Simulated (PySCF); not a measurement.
Input of a run (PBE0-D3(BJ)/def2-SVP geometry optimisation, gas phase (PySCF 2.14.0)), started from GFN2-xTB:
```
{"job": {"xc": "PBE0", "basis": "def2-SVP", "d3": "d3bj", "grid": 1, "shake": 0.01, "kind": "geom"}, "charge": 0, "multiplicity": 1}
C     -1.208800    -1.023760     0.072290
B     -0.287790     0.247520    -0.042540
C     -0.856580     1.726580    -0.029130
C      1.297720     0.084870    -0.165460
C      1.967420    -1.036180    -0.003830
F      1.415060    -2.209190     0.307990
H     -2.278250    -0.758270     0.018890
H     -1.000790    -1.735480    -0.703760
H     -1.056410    -1.502580     1.035310
H     -1.915990     1.797540     0.116960
H     -0.377740     2.309200     0.781420
H     -0.574570     2.240680    -0.942210
H      1.838290     0.964260    -0.398460
H      3.031270    -1.120270    -0.055220
```

Output (energies in Eh, forces in Eh/bohr):
```
step   0  E = -281.39308449  max force = 0.051997
step   1  E = -281.39832013  max force = 0.004078
step   2  E = -281.39841159  max force = 0.005680
step   3  E = -281.39839533  max force = 0.005338
step   4  E = -281.39851838  max force = 0.002828
step   5  E = -281.39852890  max force = 0.001796
step   6  E = -281.39856174  max force = 0.001599
step   7  E = -281.39857512  max force = 0.000810
step   8  E = -281.39857922  max force = 0.000192
optimisation converged
```

Q: Summarise the run.

A: The energy falls by 3.4 kcal/mol over 9 energy and gradient evaluations, the largest force component goes from 0.0520 to 1.9e-04 Eh/bohr, and the atoms move by 0.100 Å rms after alignment. The bond that changes most is C4–H13 (alkene CH carbon to vinylic hydrogen), which lengthens by 0.038 Å. Bonds longer at the end by more than 0.005 Å: 7 of 13; shorter: 3. Among the angles that change most is C5–C4–H13, from 118.4° to 113.1°. The energy rose by more than 1e-6 Eh at step 3. The first step brought 95 % of the lowering.

Q: What are the final bond lengths?

A: C1–B2 1.573 Å, B2–C3 1.575 Å, B2–C4 1.563 Å, C4=C5 1.337 Å, C5–F6 1.327 Å, C1–H7 1.099 Å, C1–H8 1.103 Å, C1–H9 1.104 Å, C3–H10 1.099 Å, C3–H11 1.105 Å, C3–H12 1.106 Å, C4–H13 1.096 Å, C5–H14 1.097 Å. Numbering counts from 1 in the input's order; the species is `CB(C)/C=C\F`.

The run used 124 basis functions and 60 SCF cycles in all. On one thread, Arm Neoverse N1 (aarch64), shared host with 64 logical CPUs at a one-minute load of 60, this took 82 s of wall time and 0.49 GiB of memory at its peak.

Not checked by PBE0-D3(BJ)/def2-SVP frequencies.

Shape of the structure used: `[CH3:1][B:2]([CH3:3])/[CH:4]=[CH:5]\[F:6]`: C1–B2–C4–C5 -2°.
